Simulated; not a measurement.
# Telling isomers of C2H3BF2 apart by their spectra

These gas-phase data were calculated for one isomer of C2H3BF2 at PBE-D3(BJ)/def2-SVP (harmonic, unscaled wavenumbers; equilibrium rotational constants with average atomic masses):

```
rotational constants            : 9.462, 3.773, 2.697 GHz
all wavenumbers above 1500 cm⁻¹ : 3158, 3093, 3062, 1643
dipole moment                   : 2.13 D (PBE0/def2-TZVPD)
```

Candidates:

(1) `FB/C=C/F`, a singlet
(2) `C=CB(F)F`, a singlet

Q: Which candidate do the data belong to?

A: Candidate (2). No mode falls between 2350 and 2900 cm⁻¹, where the B–H stretch of (1) would stand.

The same quantities for all candidates:

|  | rotational constants (GHz) | wavenumbers above 1500 cm⁻¹ | dipole (D) | E above the lowest, PBE-D3(BJ)/def2-SVP (kcal/mol) |
| --- | --- | --- | --- | --- |
| (1) | 36.87, 1.925, 1.83 | 3111, 3103, 2535, 1653 | 1.19 | 46.9 |
| (2) | 9.462, 3.773, 2.697 | 3158, 3093, 3062, 1643 | 2.13 | 0.0 |

Each candidate is one conformer. Programs: an electronic-structure code.

Timing: 6 timed runs behind this (inputs of 8 atoms) took 9.6 to 62 s of wall time each (median 13 s), on one thread of Arm Neoverse V1. Launch command: `dft run input.yaml --threads 1 --pin off --max-ram 2610MiB --events-out events.jsonl --progress --plain --runs-dir runs`. The hosts were shared, and the program was a development build.
